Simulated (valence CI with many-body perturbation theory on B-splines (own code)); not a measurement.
**Valence orbitals of Bk48+**

Calculated by relativistic CI+MBPT: three valence electrons over a frozen Dirac-Fock core [Kr] 4d10, a basis of 7 s, 7 p, 7 d, 7 f, 4 g, 2 h functions for each j, with the one-electron correlation potential Σ1, the two-electron term Σ2, the three-electron term Σ3, Breit, model QED; selected CI, second order for the rest, scaled by the run's own slope (own B-spline code, finite nucleus).

The last digits are not significant, and no measured levels were compared; by estimate large intervals hold to a few tenths of a per cent, small ones and those within an open d or f shell to about a per cent. The list stops below the first excitations out of the core.

These are the spectroscopic orbitals of the CI (the correlating ones are not listed), shaped by the core and the other valence electrons. h is the expectation value of the core's Dirac-Fock operator, without the valence repulsion; Σ1 is computed up to l = 3 at one energy for each symmetry, that of its lowest orbital but kept below the first core excitation, so for empty shells it is not the orbital's own correlation shift; Breit and QED include the response of the core.

```tsv
Orbital	h (hartree)	Σ1 (cm⁻¹)	Breit (cm⁻¹)	QED (cm⁻¹)	⟨r⟩ (bohr)
5s1/2	-78.902	-22138	15492	11804	0.4986
6s1/2	-50.496	-7678	7567	5869	0.7797
7s1/2	-35.173	-3858	4319	3427	1.118
5p1/2	-75.793	-21468	23400	1548	0.5034
6p1/2	-48.856	-7865	12040	812	0.7871
7p1/2	-34.196	-3989	6850	478	1.132
5p3/2	-70.303	-16009	11473	2030	0.5453
6p3/2	-46.014	-6558	6103	1093	0.8372
7p3/2	-32.525	-3464	4119	651	1.192
5d3/2	-65.578	-16875	9394	-549	0.5479
6d3/2	-43.469	-7074	5160	-287	0.8497
7d3/2	-30.998	-3784	3104	-169	1.214
5d5/2	-64.489	-15752	6168	-61.6	0.5583
6d5/2	-42.889	-6666	3344	-23.1	0.8620
7d5/2	-30.649	-3577	2049	-10.4	1.228
4f5/2	-98.604	-33654	7292	-1826	0.2757
5f5/2	-59.053	-16812	3403	-602	0.5467
4f7/2	-97.817	-32333	2033	-1236	0.2794
5f7/2	-58.735	-16231	1282	-382	0.5505
5g7/2	-54.037		-18.8	-252	0.5176
5g9/2	-53.943		-801	-167	0.5194
```

Among the shells of the start configuration 4f3, Σ1 is largest in size for 4f5/2, where it is 0.16 % of h.

Lowest root of each symmetry, sizes in configuration state functions:

```csv
J,Parity,Roots,Reference,Variational,Second order,Change by selected CI (cm⁻¹),Change by second order (cm⁻¹)
1/2,even,3,62,2825,2629,-5760,-1
3/2,even,4,106,4894,4911,-3609,-1
5/2,even,4,130,5894,6441,-3888,-2
7/2,even,4,131,6071,9639,-2899,-1
9/2,even,4,118,5791,8112,-3255,-1
11/2,even,3,89,4642,6993,-2948,-1
13/2,even,2,59,3300,3239,-3397,-1
1/2,odd,3,63,3237,2217,-4682,0
3/2,odd,7,110,5422,4388,-4127,0
5/2,odd,8,130,6787,5612,-4842,0
7/2,odd,8,132,6997,8739,-3408,0
9/2,odd,8,117,6454,2512,-2602,0
11/2,odd,6,91,5432,1736,-2230,0
13/2,odd,4,56,4204,2315,-2735,0
15/2,odd,4,29,2882,1601,-2950,0
17/2,odd,1,8,1214,290,-3227,0
```

The calculation behind this took 53 s on one thread of Intel Xeon at 2.3 GHz. The host was shared with other jobs.
